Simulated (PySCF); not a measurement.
Species: C3H5F3O.
Numbering: `[CH3:1][O:2][C@H:3]([F:4])[CH:5]([F:6])[F:7]` (hydrogens: H8, H9, H10 on C1; H11 on C3; H12 on C5)

Computed by this run: PySCF, PBE0-D3(BJ)/def2-SVP geometry optimisation, gas phase; density fitting, grid level 1; the optimiser is geomeTRIC in internal coordinates, started from a GFN2-xTB structure with every atom displaced at random (about 0.01 Å).

Step 1: E = -13366.0016 eV
```
atom  x, y, z in Å  |  force x, y, z in eV/Å
C1      1.7849   -0.6048    0.2869    0.085   0.077  -0.121
O2      0.7800    0.3055   -0.0988   -0.245  -0.127   0.100
C3     -0.4750   -0.1944   -0.0783   -0.571   0.208   0.192
F4     -0.6791   -1.1234   -1.0712    0.168  -0.038  -0.112
C5     -1.5304    0.9179   -0.2664    0.364  -0.297  -0.252
F6     -2.0031    1.2588    0.9480   -0.018   0.174  -0.010
F7     -1.0151    2.0055   -0.8578   -0.057  -0.112   0.107
H8      1.9171   -1.3973   -0.4689   -0.099  -0.050   0.111
H9      1.6014   -1.0538    1.2855   -0.124   0.083  -0.196
H10     2.7043   -0.0197    0.3295    0.269   0.050   0.080
H11    -0.7324   -0.6935    0.8802    0.185  -0.097  -0.047
H12    -2.3540    0.5165   -0.8908    0.042   0.129   0.148
```

Step 2: E = -13366.0301 eV
```
atom  x, y, z in Å  |  force x, y, z in eV/Å
C1      1.7794   -0.5827    0.2794   -0.034   0.020  -0.006
O2      0.7538    0.3074   -0.0941    0.161   0.079   0.061
C3     -0.4902   -0.2150   -0.0731   -0.082   0.080  -0.001
F4     -0.6602   -1.1299   -1.0876   -0.034  -0.010  -0.024
C5     -1.5213    0.9055   -0.2617    0.045  -0.018  -0.080
F6     -1.9820    1.2867    0.9461    0.004  -0.009   0.086
F7     -0.9814    1.9753   -0.8568    0.006  -0.049  -0.071
H8      1.8965   -1.3891   -0.4619   -0.007  -0.019   0.017
H9      1.5674   -1.0262    1.2685    0.038  -0.039   0.022
H10     2.7141   -0.0089    0.3362   -0.064   0.016  -0.009
H11    -0.7152   -0.7416    0.8772   -0.005  -0.049  -0.038
H12    -2.3622    0.5359   -0.8743   -0.028  -0.003   0.041
```

Question: Estimate the geometry and energy of step 3. (The exact step hangs on the optimiser's Hessian estimate; all steps are aligned on step 2, rigid shifts and turns removed.)

Answer: E = -13366.0357 eV, largest force 0.070 eV/Å
```
atom  x, y, z in Å  |  force x, y, z in eV/Å
C1      1.7762   -0.5806    0.2858   -0.004   0.019   0.000
O2      0.7539    0.3102   -0.0917    0.058   0.021   0.034
C3     -0.4910   -0.2149   -0.0819   -0.003   0.002   0.004
F4     -0.6614   -1.1200   -1.1062    0.013   0.016  -0.026
C5     -1.5201    0.9041   -0.2608    0.010  -0.006  -0.014
F6     -1.9569    1.2923    0.9552    0.023   0.026   0.021
F7     -0.9846    1.9646   -0.8752   -0.014  -0.008  -0.043
H8      1.8936   -1.3909   -0.4511    0.004  -0.006  -0.005
H9      1.5670   -1.0244    1.2755    0.014  -0.012   0.028
H10     2.7081   -0.0031    0.3418   -0.028  -0.010  -0.009
H11    -0.7114   -0.7561    0.8608   -0.038  -0.025  -0.025
H12    -2.3747    0.5362   -0.8544   -0.032  -0.018   0.034
```

The energy changes by -0.0056 eV. The first-order estimate −F·Δx gives -0.0068 eV and the mean of the old and new forces, exact on a quadratic surface, -0.0057 eV. The step makes an angle of 66° with the force vector and moves no atom by more than 0.027 Å.

What follows is the cost of the whole optimisation. Hardware: Arm Neoverse V2, one thread (shared host). Cost: 56 s wall, 0.51 GiB resident at most.
